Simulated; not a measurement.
Species: Kr+. Configuration: [Ar] 3d10 4s2 4p4.5 5s0.5 (fractional occupations, a model configuration). All-electron calculation, Dirac Kohn-Sham, PBE, spin-unpolarised, spherical densities, finite nucleus; open shells are shared between the two j in proportion to 2j + 1; Fermi nuclear charge, rms radius 4.1884 fm. Program: a radial shooting solver on a logarithmic mesh with Libxc functionals.

Normalised radial functions P(r) = r R(r) (large component), r in bohr:

r,3d3/2,4p1/2,5s1/2
0.00188,0.0000,0.0011,0.0129
0.002919,0.0000,0.0023,0.0190
0.004496,0.0001,0.0045,0.0271
0.006981,0.0003,0.0094,0.0376
0.01084,0.0010,0.0195,0.0491
0.01683,0.0035,0.0397,0.0578
0.02613,0.0114,0.0773,0.0555
0.04058,0.0354,0.1379,0.0303
0.063,0.1022,0.2112,-0.0246
0.09783,0.2636,0.2440,-0.0864
0.1519,0.5781,0.1349,-0.0858
0.2358,1.0133,-0.1549,0.0313
0.3633,1.3229,-0.3910,0.1528
0.5641,1.2065,-0.1934,0.0598
0.8758,0.7088,0.4066,-0.1998
1.36,0.2404,0.8217,-0.2297
2.112,0.0378,0.6561,0.1441
3.279,0.0019,0.2466,0.5127
5.091,0.0000,0.0377,0.4551
7.904,0.0000,0.0015,0.1552
12.27,0.0000,0.0000,0.0146

3d3/2: eigenvalue -97.247 eV, 0 radial nodes, <r> = 0.553 bohr, 90 % of the charge inside 0.905 bohr. 4p1/2: eigenvalue -22.391 eV, 2 radial nodes at r = 0.191, 0.661 bohr, <r> = 1.77 bohr, 90 % of the charge inside 2.66 bohr. 5s1/2: eigenvalue -6.914 eV, 4 radial nodes at r = 0.0530, 0.216, 0.628, 1.84 bohr, <r> = 4.38 bohr, 90 % of the charge inside 6.40 bohr.

Time and hardware: the run behind this took 0.12 s on one thread (processor not recorded).
